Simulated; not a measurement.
C2H8FGaS (SMILES S.[CH3][Ga]([CH3])[F]), singlet, geometry from GFN2-xTB (such geometries of metal compounds can be far from the true shape); CASSCF(2,3)/STO-3G.

Here is a job for the program.
Input:
```yaml
crystal:
  periodic: [false, false, false]
  atoms:
    - {symbol: Ga, position_ang: [0.28622399, 0.35660660, 0.37454027]}
    - {symbol: F, position_ang: [1.62409042, -0.34650262, -0.60738574]}
    - {symbol: C, position_ang: [0.08578130, -0.67002098, 2.12076557]}
    - {symbol: H, position_ang: [-0.96264369, -0.85124996, 2.36244676]}
    - {symbol: H, position_ang: [0.52961660, -0.11963393, 2.95177255]}
    - {symbol: H, position_ang: [0.59979671, -1.63035027, 2.03977053]}
    - {symbol: C, position_ang: [-0.23029844, 2.18498796, -0.35650642]}
    - {symbol: H, position_ang: [-1.31326120, 2.29699958, -0.42988885]}
    - {symbol: H, position_ang: [0.20538703, 2.31561309, -1.34950421]}
    - {symbol: H, position_ang: [0.14495248, 2.98426253, 0.28437573]}
    - {symbol: S, position_ang: [-1.30347276, -1.19857780, -1.21407488]}
    - {symbol: H, position_ang: [-0.56814969, -0.70129548, -2.20431142]}
    - {symbol: H, position_ang: [-0.40278907, -2.14318375, -0.95929475]}
basis:
  gaussian:
    orbitals: STO-3G
hamiltonian:
  xc: hf
magnetization: {spin_polarized: false}
correlation: {active_space: {window: {electrons: 2, orbitals: 3}}}
```

What the program printed (banner, timings and long lists left out):

```
Functional definition: HF
601 factors; integrals over basis functions are off by at most 7.6e-5 eV
mean field evaluation 1: about -67251.8492 eV, gradient 2.1e1 eV
mean field evaluation 2: about -67251.9765 eV, gradient 2.1e1 eV
mean field evaluation 4: about -67254.6835 eV, gradient 1.9e0 eV
mean field evaluation 8: about -67254.7134 eV, gradient 1.3e-3 eV
mean field -67254.71065730 eV, -2471.5650297757 hartree, gradient 2.1e-6 eV, S^2 0.000000; 0 other end points of the search recorded, 0 dependent functions left out
reference -67254.71065730 eV, -2471.5650297757 hartree; 38, 38 occupied and 12, 12 virtual orbitals, 601 factors
state -67255.17768586 eV, -2471.5821927586 hartree
Total energy: -67255.17768586 eV, -2471.5821927586 hartree
```
